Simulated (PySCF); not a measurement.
Al(Me)2(OH) cation (C2H7AlO), SMILES [CH3][Al]([CH3])[OH] (connectivity only; charge and spin as stated), charge +1, multiplicity 2. Atoms are numbered in the order given.

```xyz
11

Al     0.0992    -0.0300     0.0870
C     -1.5355    -1.2082    -0.1001
H     -1.5443    -1.5589    -1.1502
H     -2.4059    -0.5729     0.1538
H     -1.3163    -2.0008     0.6440
C      0.0208     1.5675    -1.1560
H      0.9478     1.4315    -1.7508
H      0.0734     2.4112    -0.4371
H     -0.9079     1.5385    -1.7522
O      1.3572    -0.3172     1.1220
H      2.0950    -0.4773     1.7231
```
Charge +1, spin multiplicity 2.

Coordinates come from a PBE-D3(BJ)/def2-SVP optimisation. The spin state was assumed, not searched. The isomer is the one that the SMILES or the coordinates give; other isomers of the formula were not compared. One conformer was computed; it need not be the lowest.

Level of theory: PBE-D3(BJ)/def2-SVP run with PySCF 2.14.0.

Frequencies are harmonic and unscaled.

A small imaginary wavenumber (i) marks a very flat motion, where grid noise or a shallow saddle decides the sign.

```
mode  ν (cm⁻¹)  IR (km/mol)  moving atoms (share of kinetic energy)
----  --------  -----------  --------------------------------------
1          17i          0.0                                  H 96 %
2           44          0.0                                  H 97 %
3          128          0.1                 C 54 %, H 23 %, Al 15 %
4          132          0.4         O 40 %, Al 27 %, C 17 %, H 17 %
5          155         19.5         Al 55 %, H 18 %, O 17 %, C 10 %
6          291        264.6                          H 80 %, O 12 %
7          332        164.3                           H 91 %, O 9 %
8          461          0.0                   C 63 %, H 22 %, O 8 %
9          476          2.0                 C 54 %, Al 32 %, H 14 %
10         552          1.4                          H 85 %, C 11 %
11         557          9.0                          H 88 %, C 10 %
12         595         29.0                          H 84 %, C 11 %
13         625         12.9                          H 88 %, C 12 %
14         923          6.7                         O 55 %, Al 39 %
15         963        206.0                          H 88 %, C 10 %
16        1088         10.5                          H 81 %, C 18 %
17        1302         23.1                                  H 92 %
18        1309         15.8                                  H 93 %
19        1333         11.1                                  H 93 %
20        1337          5.2                                  H 93 %
21        2965         59.2                                  H 98 %
22        2970         32.1                                  H 99 %
23        3107         23.4                          H 90 %, C 10 %
24        3124         13.4                          H 90 %, C 10 %
25        3134         18.1                          H 90 %, C 10 %
26        3154         11.5                          H 90 %, C 10 %
27        3891        568.5                                  H 93 %
```
